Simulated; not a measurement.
C4H5, doublet, geometry from GFN2-xTB. Base run: PBE0/3-21G.

The input:
Input:
```yaml
crystal:
  periodic: [false, false, false]
  atoms:
    - {symbol: C, position_ang: [-0.00321860, -0.72310986, 0.74098122]}
    - {symbol: C, position_ang: [-0.14926074, 0.65486258, 0.76135888]}
    - {symbol: C, position_ang: [0.14871370, -0.77776372, -0.63542029]}
    - {symbol: C, position_ang: [0.00323715, 0.72727827, -0.74525266]}
    - {symbol: H, position_ang: [-0.00656200, -1.47425761, 1.51069329]}
    - {symbol: H, position_ang: [-0.30703081, 1.39951873, 1.51456422]}
    - {symbol: H, position_ang: [0.30636277, -1.54960601, -1.36076760]}
    - {symbol: H, position_ang: [0.88393419, 1.26012121, -1.10389175]}
    - {symbol: H, position_ang: [-0.87353323, 1.07662001, -1.29060109]}
basis:
  gaussian:
    orbitals: 3-21G.json
hamiltonian:
  xc: pbe0
magnetization: {spin_polarized: true, initial_magnetization: 1}
```
The basis file holds 3-21G in the JSON format of the Basis Set Exchange.

The bond that is stretched is that between atoms 5 and 1. A test that says stable can miss a lower solution.

Variants of this job, named by their change:

```csv
change,ΔE vs base (kcal/mol),<S^2>,stability test says
base,0.000,0.788,minimum
spin_polarized = on; lower_state_search = off,0.000,0.788,undecided (no full test)
spin_polarized = on; lower_state_search = standard,0.000,0.788,minimum
bond × 1.25,18.09,0.788,minimum
spin_polarized = on; lower_state_search = off; bond × 1.25,18.09,0.788,undecided (no full test)
spin_polarized = on; lower_state_search = standard; bond × 1.25,18.09,0.788,minimum
bond × 1.5,49.09,0.788,minimum
spin_polarized = on; lower_state_search = off; bond × 1.5,49.09,0.788,undecided (no full test)
spin_polarized = on; lower_state_search = standard; bond × 1.5,49.09,0.788,minimum
bond × 1.8,84.4,0.810,minimum
spin_polarized = on; lower_state_search = off; bond × 1.8,84.4,0.810,undecided (no full test)
spin_polarized = on; lower_state_search = standard; bond × 1.8,84.4,0.810,minimum
bond × 2.2,110.1,1.512,minimum
spin_polarized = on; lower_state_search = off; bond × 2.2,110.1,1.512,undecided (no full test)
spin_polarized = on; lower_state_search = standard; bond × 2.2,110.1,1.512,minimum
bond × 3.0,119.2,1.797,minimum
spin_polarized = on; lower_state_search = off; bond × 3.0,121.7,1.749,undecided (no full test)
spin_polarized = on; lower_state_search = standard; bond × 3.0,119.2,1.797,minimum
```

On stretching, the SCF can end on different states; <S^2> shows the spin contamination of each.
